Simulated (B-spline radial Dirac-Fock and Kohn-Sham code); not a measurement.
Method: one-electron (LDA, Dirac) transition rates at Dirac-Fock energies. Computed with an atomic code on a B-spline grid. Free neutral atoms.

Question: Order these holes by fluorescence yield, smallest first.
A. Pd L2 (2p1/2)
B. Ac M5 (3d5/2)
C. Am L3 (2p3/2)
D. Tm K (1s)
E. Fr L3 (2p3/2)

Answer: B (0.0394), A (0.0504), E (0.389), C (0.467), D (0.950).
